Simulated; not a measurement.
Values are calculated unless marked as measured or tabulated.
W3+, configuration [Xe] 4f14 5d3. Level of theory: scalar-relativistic Kohn-Sham, HCTH/407, spin-polarised, spherical densities, finite nucleus; open shells are filled with parallel spins first (spin-orbit coupling, left out, can overturn this in heavy ions); Fermi nuclear charge, rms radius 5.3658 fm (a radial shooting solver on a logarithmic mesh with Libxc functionals).

Radial electron density D(r) = 4 pi r^2 rho(r):

```
   r/bohr * D(r) (the largest magnitude, 136, reaches the edge; | marks zero)
 0.002488 |           *
 0.002874 |             *
 0.003319 |                *
 0.003833 |                   *
 0.004426 |                      *
 0.005112 |                         *
 0.005904 |                             *
 0.006818 |                                *
 0.007874 |                                   *
 0.009094 |                                      *
   0.0105 |                                       *
  0.01213 |                                        *
  0.01401 |                                        *
  0.01618 |                                      *
  0.01868 |                                     *
  0.02158 |                                    *
  0.02492 |                                   *
  0.02878 |                                     *
  0.03324 |                                        *
  0.03838 |                                             *
  0.04433 |                                                  *
  0.05119 |                                                     *
  0.05912 |                                                      *
  0.06828 |                                                   *
  0.07885 |                                               *
  0.09107 |                                           *
   0.1052 |                                         *
   0.1215 |                                            *
   0.1403 |                                                *
    0.162 |                                                 *
   0.1871 |                                             *
   0.2161 |                                     *
   0.2495 |                             *
   0.2882 |                         *
   0.3328 |                          *
   0.3844 |                             *
   0.4439 |                             *
   0.5127 |                          *
   0.5921 |                   *
   0.6838 |             *
   0.7897 |         *
    0.912 |       *
    1.053 |     *
    1.216 |    *
    1.405 |   *
    1.622 | *
    1.874 |*
    2.164 |*
    2.499 *
    2.886 *
    3.333 *
    3.849 *
    4.445 *
    5.134 *
    5.929 *
```

D(r) has 4 maxima, at r = 0.0124, 0.0568, 0.157, 0.416 bohr, and minima at 0.0239, 0.102, 0.295 bohr, inside which lie 1.91, 11.06, 29.90 electrons.

Cost: the run behind this needed 0.27 s of wall time on one thread (processor not recorded).
